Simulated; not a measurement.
Consider the formal exchange of groups at a Ge–N bond: `OC[NH][GeH3]` + `OCCO` → `O[CH2][GeH3]` + `OCNCO`.

Program: an electronic-structure code. Geometries: PBE0-D4/def2-TZVP. ΔE: electronic, gas phase. CBS: MP2 limit from def2 TZ/QZ plus the TZ coupled-cluster correction, frozen cores. This one scheme is used for every species. Functionals use def2-TZVPP. For Ge outer-core shells are correlated without core-valence functions, which leaves a few kJ/mol of doubt a bond. Scalar relativity is left out up to krypton. Each species was taken in one conformer, which may not be the lowest.

```tsv
species	PBE-D4 energy (Eh)
`OC[NH][GeH3]`	-2248.84120
`OCCO`	-230.09051
`O[CH2][GeH3]`	-2193.51016
`OCNCO`	-285.41041
```

**Question.** Work out ΔE.

**Answer.** ΔE = (-2193.51016) + (-285.41041) − (-2248.84120) − (-230.09051) = 0.01114 Eh = +29.2 kJ/mol. CCSD(T)/CBS gives +36.9 kJ/mol.

Largest T1 diagnostic among the species: 0.011.

In def2-TZVPP, CCSD(T) changes the Hartree–Fock value by −6.6 kJ/mol (the triples alone add −0.9 kJ/mol) and MP2 changes it by −4.5 kJ/mol.

Wall times of runs on species here: CCSD(T)/def2-TZVPP single point (4 runs), 11 s to 3.3 min each. They ran on 2 to 4 threads of various AMD EPYC and Arm Neoverse processors, plus one NVIDIA H100 GPU for one of the runs. Shared hosts and GPUs; development build.
